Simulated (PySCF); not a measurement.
## Computed properties of C₃H₇BN₂, SMILES C1CNB(N)C=1

C3H7BN2, SMILES NB1C=CCN1. The structure is a stationary point at ωB97X-D3(BJ)/def2-SVP. The structure was generated by enumeration, and PubChem lists no compound with its InChIKey, so it may never have been made. The values are those of a single conformer. All values are computed for the isolated molecule unless a solvent is named; none is compared with measurement here.

**Structure.** The optimised structure has Cs symmetry. All 33 harmonic modes at ωB97X-D3(BJ)/def2-SVP (PySCF) are real, so it is a minimum. With heavy atoms numbered as in [NH2:1][B:2]1[CH:3]=[CH:4][CH2:5][NH:6]1, the shortest bond between them is C3–C4 at 1.344 Å and the longest B2–C3 at 1.579 Å.

**Vibrations.** The strongest infrared lines (harmonic, unscaled, degenerate partners summed) lie at 1615 cm⁻¹ (284 km/mol, H 56 %, N 23 %, B 18 %), 307 cm⁻¹ (135 km/mol, H 82 %, N 13 %), 1522 cm⁻¹ (100 km/mol, H 53 %, B 24 %, N 19 %). The softest mode is at 168 cm⁻¹ and the zero-point energy is 68.7 kcal/mol.

**Electronic structure.** HF/def2-TZVP (PySCF) places the frontier levels at -9.48 and 3.40 eV, a gap of 12.88 eV, and gives a dipole moment of 0.95 D and a mean polarisability of 58.4 bohr³. PBE/def2-TZVP (PySCF) at the same geometry gives -5.13 and -0.79 eV, so its gap is 8.54 eV narrower. An orbital gap is neither the optical nor the fundamental gap.

**Excitations.** TDA-M06-2X/def2-SVPD (PySCF) has S1 at 5.86 eV (212 nm, f = 0.002, weak); the most intense of the 10 singlets computed lies at 7.21 eV (f = 0.37). T1 (TDA) is at 4.53 eV, 1.33 eV under S1. TDA-PBE/def2-SVPD (PySCF) puts S1 at 4.78 eV. No vertical singlet excitation falls in the visible range (under 3.1 eV).

**NMR.** GIAO shifts at PBE0/pcSseg-1 (PySCF) (non-relativistic, atoms alike by connectivity averaged): ¹³C from 58.9 to 159.5 ppm against TMS; ¹H from 2.5 to 7.3 ppm against TMS; ¹¹B at 17.0 ppm against BF3.
